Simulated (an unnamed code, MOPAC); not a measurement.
Ge10Sn4H20 nanodot, form with Sn on one chosen set of sites, neutral singlet in the gas phase. In the def2 sets core potentials replace the inner electrons of Sn.

Cartesian coordinates (Å):
```xyz
34

Sn    -2.2378     0.7564     0.7655
Ge    -0.7046    -0.7046     2.3387
Ge    -0.6508     2.2277    -0.7455
Sn     0.7564    -2.2378     0.7655
Ge     0.7846     0.7846    -2.1220
Ge     2.2277    -0.6509    -0.7455
Ge    -3.6896    -0.8477    -0.7440
Ge    -2.2474    -2.2474    -2.1482
Ge    -0.8478    -3.6896    -0.7440
Sn    -0.7254    -0.7254    -3.6713
Ge     0.7191     0.7190     3.7390
Ge     0.7156     3.7112     0.6502
Sn     2.2409     2.2408     2.2168
Ge     3.7112     0.7156     0.6502
H     -3.2624     1.7985     1.7112
H     -1.6052    -1.6051     3.2453
H     -1.5286     3.0811    -1.7177
H      1.7985    -3.2624     1.7112
H      1.6984     1.6983    -3.0045
H      3.0811    -1.5287    -1.7177
H     -4.6309    -0.0040    -1.6546
H     -4.5877    -1.7490     0.1561
H     -3.1498    -3.1497    -3.0509
H     -0.0040    -4.6309    -1.6546
H     -1.7491    -4.5877     0.1561
H      0.2637    -1.7213    -4.6926
H     -1.7214     0.2637    -4.6926
H     -0.1692     1.6080     4.6604
H      1.6081    -0.1693     4.6604
H     -0.2093     4.6415     1.4904
H      1.6032     4.6184    -0.2533
H      3.2526     3.2526     3.2049
H      4.6415    -0.2093     1.4904
H      4.6184     1.6032    -0.2534
```
Charge 0, spin multiplicity 1.

All levels are single points at this geometry (PBE-D3(BJ)/def2-SVP); Pople sets use spherical d functions. Orbital energies aren't observables, and empty levels follow the basis.

```csv
level,HOMO (eV),LUMO (eV),gap (eV),dipole (D),"vertical IE, Delta-SCF (eV)"
PBE-D3(BJ)/def2-SVP in the unnamed code,-6.02,-1.85,4.17,0.10,7.56
PBE0-D3(BJ)/def2-SVP in the unnamed code,-6.95,-1.11,5.84,0.10,8.02
AM1 in MOPAC,-8.98,-2.49,6.49,5.18,–
PM3 in MOPAC,-9.99,-3.56,6.43,0.59,–
PM6 in MOPAC,-8.84,-0.88,7.96,0.77,–
PM7 in MOPAC,-9.50,-3.47,6.03,0.76,–
```

The unnamed code is an electronic-structure program.
